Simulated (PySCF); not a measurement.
Magnetic shielding above rings: a mixed set.

Definitions: NICS(0) = −σiso at the ring centroid; NICS(1) = −σiso and NICS(1)zz = −σzz at ±1 Å along the ring normal z. Level: GIAO PBE0/pcSseg-1 (PySCF, non-relativistic, gas phase) on the GFN2-xTB geometries, one conformer each. Atom numbers follow the mapped SMILES.

Question: Order these rings by mean NICS(1)zz, lowest (most negative) first (ppm).
A. ring C4–Si5–C6 in `[CH3:1][C:2](=[O:3])[C@@H:4]1[SiH2:5][C@@H:6]1[CH:7]([Cl:8])[Cl:9]`
B. ring C2–C3–C4–C5–S6 in `[SH:1][c:2]1[cH:3][cH:4][cH:5][s:6]1`
C. ring C4–C5–C6–N7–C8 in `[CH3:1][C:2](=[S:3])[C:4]1=[CH:5][CH2:6][NH:7][CH2:8]1`
D. ring N5–N6–N7–C8–C9 in `[CH3:1][C:2]([CH3:3])([CH3:4])[n:5]1[n:6][n:7][cH:8][c:9]1[F:10]`
E. ring C4–C5–C6–N7–C9–C10 in `[CH3:1][CH2:2][CH2:3][c:4]1[cH:5][cH:6][n+:7]([O-:8])[cH:9][cH:10]1`

Answer: D (-28.8), B (-23.9), E (-20.6), A (-16.2), C (-3.0).

| SMILES | ring | NICS(0) | NICS(1) | NICS(1)zz | HOMA | rms pucker (Å) | ring atoms with four or more neighbours |
| --- | --- | --- | --- | --- | --- | --- | --- |
| CC(C)(C)n1nncc1F | 5-membered ring with 3 N; formal bonds all aromatic | -12.7 | -12.1 | -28.8 | 0.94 | 0.00 | 0 |
| Sc1cccs1 | 5-membered ring with S; formal bonds all aromatic | -12.1 | -10.4 | -23.9 | 0.77 | 0.00 | 0 |
| CCCc1cc[n+]([O-])cc1 | 6-membered ring with N; formal bonds all aromatic | -6.6 | -8.6 | -20.6 | 0.97 | 0.00 | 0 |
| CC(=O)[C@@H]1[SiH2][C@@H]1C(Cl)Cl | 3-membered ring with Si; formal bonds all single | -27.2 | -7.5 | -16.2 | – | 0.00 | 3 |
| CC(=S)C1=CCNC1 | 5-membered ring with N; formal bonds 1 double, 4 single | -2.7 | -2.7 | -3.0 | – | 0.08 | 2 |

NICS(0) gives another order. The isotropic NICS(1) gives the same order. HOMA uses Krygowski's 1993 parameters; it is left out where a ring has a four-coordinate atom, a triple bond, no multiple bond or a kind of bond without parameters. NICS(1) and NICS(1)zz are means over the two faces.

Run times: 5 timed runs behind this (PBE0/pcSseg-1 NMR shielding; inputs of 10 to 21 atoms) took 9.1 s to 2.1 min of wall time each (median 64 s), on one thread of Arm Neoverse N1 or Intel Xeon at 2.7 GHz (where recorded). Some hosts were shared with other jobs.
